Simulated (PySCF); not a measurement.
# Reading a saddle point

A first-order saddle point of C$_{2}$H$_{8}$AlN, closed shell, PBE0-D4/def2-TZVP, with one imaginary mode of 1033i cm⁻¹:

```json
{"atom": "Al1", "x (Å)": "0.5457", "y (Å)": "0.2419", "z (Å)": "1.1406"}
{"atom": "C2", "x (Å)": "1.4389", "y (Å)": "1.0878", "z (Å)": "-0.6510"}
{"atom": "N3", "x (Å)": "-0.6520", "y (Å)": "-0.4810", "z (Å)": "0.2114"}
{"atom": "C4", "x (Å)": "-1.8171", "y (Å)": "-1.2764", "z (Å)": "0.0416"}
{"atom": "H5", "x (Å)": "0.3877", "y (Å)": "0.3471", "z (Å)": "-0.5989"}
{"atom": "H6", "x (Å)": "1.3988", "y (Å)": "0.6834", "z (Å)": "2.3970"}
{"atom": "H7", "x (Å)": "2.4278", "y (Å)": "0.6657", "z (Å)": "-0.4450"}
{"atom": "H8", "x (Å)": "1.3963", "y (Å)": "2.1224", "z (Å)": "-0.2955"}
{"atom": "H9", "x (Å)": "1.3515", "y (Å)": "1.1347", "z (Å)": "-1.7400"}
{"atom": "H10", "x (Å)": "-2.6317", "y (Å)": "-0.7061", "z (Å)": "-0.4274"}
{"atom": "H11", "x (Å)": "-2.2194", "y (Å)": "-1.6809", "z (Å)": "0.9805"}
{"atom": "H12", "x (Å)": "-1.6265", "y (Å)": "-2.1385", "z (Å)": "-0.6135"}
```

Computed with PySCF 2.14 with density fitting (its default auxiliary sets; JK sets also for MP2 and CCSD(T)) (basis: def2-TZVPP and def2-QZVPP); correlated methods freeze the cores. Extrapolation: Hartree–Fock as exp(−7.88 √X), correlation as X^−2.97.

**Question.** Which contacts change along the imaginary mode, and what lies on either side? (Judge from chemistry; the calculation decides.)

**Answer.** The calculation gives: The step is C₂H₈AlN ([CH3][NH][AlH][CH3]) → CH₄AlN ([CH3][N][AlH]) + CH₄, with the molecules in contact on both sides. Shortening one way: C2–H5; lengthening the same way: Al1–C2, N3–H5.
```json
{"pair": "C2–H5", "one side (Å)": "3.34", "saddle (Å)": "1.29", "other side (Å)": "1.09"}
{"pair": "Al1–C2", "one side (Å)": "1.95", "saddle (Å)": "2.17", "other side (Å)": "3.34"}
{"pair": "N3–H5", "one side (Å)": "1.01", "saddle (Å)": "1.56", "other side (Å)": "3.12"}
```

**Question.** Which side is lower, and how far does the saddle lie above each? (Judge from chemistry; the value comes from the calculation.)

**Answer.** By the calculation: The side with Al1–C2, N3–H5 short is lower by 240.4 kJ/mol; the saddle lies 306.5 kJ/mol above it and 66.2 kJ/mol above the other (CCSD(T) at an estimated basis limit (MP2 extrapolated from triple and quadruple zeta, plus CCSD(T) − MP2 in triple zeta); electronic energies).

No T1 diagnostic of these runs exceeds 0.021.

Labels in which every atom is bracketed show which atoms are joined, not bond orders.

For scale, one of the runs: CCSD(T)/def2-TZVPP, 247 basis functions, launched by `OMP_NUM_THREADS=4 python run.py`. Time: 28 min of wall clock on 4 CPU threads of an Intel Xeon; the host was shared. Peak host memory: 4.7 GiB.
